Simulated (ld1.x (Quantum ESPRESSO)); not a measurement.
## No (Z = 102): excitation energies, all-electron against PAW

No (Z = 102), PAW, made with ld1.x (Quantum ESPRESSO) 7.5 (PBE, scalar-relativistic). Core [Xe] 4f14 5d10 5f14, reference 6s2 6p6 6d0 7s0 7p0 (charge +2). Waves: 6s (bound): rcut 2.05, rcutus 2.30 bohr; 7s (bound, empty): rcut 2.05, rcutus 2.30 bohr; 6p (bound): rcut 2.00, rcutus 2.25 bohr; 7p (bound, empty): rcut 2.00, rcutus 2.25 bohr; 6d (bound, empty): rcut 1.75, rcutus 2.25 bohr; 6d channel at -0.55 Ry: rcut 1.75, rcutus 2.25 bohr. Local part: all-electron potential smoothed inside 2.25 bohr (lloc = -1). Core correction: Bessel-smoothed model core, default radius (core density twice the valence density). Augmentation charge: PSQ, inside the norm-conserving radii.

Energies are relative to the spin-unpolarised reference configuration 6s2 6p6 6d0 7s0 7p0; without spin polarisation the order of configurations can differ from experiment. Not all tests gave a result: test run stopped at test 4 of 7 (negative rho). The frozen-core shift is the all-electron ΔE with the core orbitals held at their reference shape minus the fully relaxed ΔE.

Its overlap operator is not positive definite in a basis up to 400 Ry (lowest eigenvalue p -0.27), so the file is unfit for use: the generalised eigenproblem breaks down once the basis is large enough, and its test numbers describe a broken file.

```csv
valence configuration,charge,ΔE all-electron (eV),error AE − PS (meV),frozen-core shift (meV)
6s2 6p6 6d0 7s2 7p0,0,-19.825,-88,+93
6s2 6p6 6d0 7s1 7p0,+1,-12.941,-27,+29
6s2 6p6 6d0 7s1.5 7p0,+0.5,-17.091,-57,+61
```

Levels in the configuration 6s2 6p6 6d0 7s1 7p0:

| level | all-electron (eV) | pseudo (eV) |
| --- | --- | --- |
| 6s | -71.072 | -70.690 |
| 6p | -32.645 | -32.367 |
| 7s | -9.793 | -9.731 |

The ghost test of this file was not conclusive.

Cost: the calculation behind this took 4.1 s of wall time on one thread (processor not recorded).
